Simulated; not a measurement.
Reactions of C$_{4}$H$_{7}$FO, SMILES `CC(=CF)CO`.

Gas-phase electronic energies from the program, PBE0-D4/def2-TZVP geometries. CCSD(T)/CBS is the MP2 limit (def2-TZVPP, def2-QZVPP) plus CCSD(T) − MP2 in def2-TZVPP, frozen cores. Double bonds are as drawn, so ΔE can hold a change between cis and trans. Functionals use def2-TZVPP. For Ge outer-core shells are correlated without core-valence functions, which leaves a few kJ/mol of doubt a bond. Scalar relativity is left out up to krypton. Each species was taken in one conformer, which may not be the lowest.

```csv
reaction,CCSD/CBS(def2) (eV),r2SCAN-D4 (eV)
`C/C(=C/F)CO` → `FC1CCOC1`,-0.41,-0.40
`C/C(=C/F)CO` + `[NH2][GeH3]` → `OC[NH][GeH3]` + `C/C=C\F`,0.18,0.19
`C/C(=C/F)CO` → `CC(C)(F)C=O`,-0.67,-0.69
`C/C(=C/F)CO` → `C=COC(C)F`,-0.13,-0.19
`C/C(=C/F)CO` → `CC/C(O)=C/F`,-0.20,-0.25
```

Give the CCSD(T)/CBS values in the same order. (Estimate.)

The calculation gave: -0.39, 0.19, -0.67, -0.13, -0.20 eV.

Largest T1 diagnostic: 0.013, for `CC(C)(F)C=O`.

Wall-clock times of runs on species here: CCSD(T)/def2-TZVPP single point (8 runs), 19 s to 7.5 min each. They ran on 2 to 4 threads of various AMD EPYC and Arm Neoverse processors (where recorded). Some shared hosts; development build.
